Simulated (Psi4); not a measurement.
Intended: Cl4Pd (SMILES [Cl][Pd-2]([Cl])([Cl])[Cl]), charge -2, singlet, at a GFN2-xTB geometry (such geometries of metal compounds can be far from the true shape) (all electrons, no relativity) (a gas-phase anion, which may not be bound at this level), M06-2X/3-21G (Psi4).

Input for Psi4:
```
memory 2 GB

molecule {
-2 1
Pd
Cl 1 2.311710
Cl 1 2.311710 2 90.000000
Cl 1 2.311710 1 90.000000 2 180.000000
Cl 1 2.311710 2 90.000000 3 180.000000
}

set basis 3-21g
set scf_type pk

energy('m06-2x')
print_variables()
```

Output, abridged:

```
Traceback (most recent call last):
  File "psi4", line 375, in <module>
  File "<string>", line 15, in <module>
  File "site-packages/psi4/driver/molutil.py", line 288, in geometry

RuntimeError:
Fatal Error: Atom used multiple times on line
The most recent 5 function calls were:

psi::PsiException::PsiException(std::__cxx11::basic_string<char, std::char_traits<char>, std::allocator<char> >, char const*, int)

Printing out the relevant lines from the Psithon --> Python processed input file:
    from psi4.driver.wrapper_database import database, db, DB_RGT, DB_RXN
    from psi4.driver.wrapper_autofrag import auto_fragments
    psi4_io = core.IOManager.shared_object()
    core.set_memory_bytes(2000000000)

--> geometry("""
    -2 1
    Pd
    Cl 1 2.311710
    Cl 1 2.311710 2 90.000000
    Cl 1 2.311710 1 90.000000 2 180.000000

!----------------------------------------------------------------------------------!
!                                                                                  !
! Fatal Error: Atom used multiple times on line                                    !
! The most recent 5 function calls were:                                           !
! psi::PsiException::PsiException(std::__cxx11::basic_string<char,                 !
!     std::char_traits<char>, std::allocator<char> >, char const*, int)            !
!                                                                                  !
!----------------------------------------------------------------------------------!
```

Problem. What went wrong, and how is it mended?

Solution. Row 4 names one atom for both the bond and the angle. The program stops before any SCF cycle: `Fatal Error: Atom used multiple times on line`. Mend: name two different atoms.
```diff
 Cl 1 2.311710 2 90.000000
-Cl 1 2.311710 1 90.000000 2 180.000000
+Cl 1 2.311710 3 90.000000 2 180.000000
 Cl 1 2.311710 2 90.000000 3 180.000000
```
The mended run converges to -6749.94646 Eh.
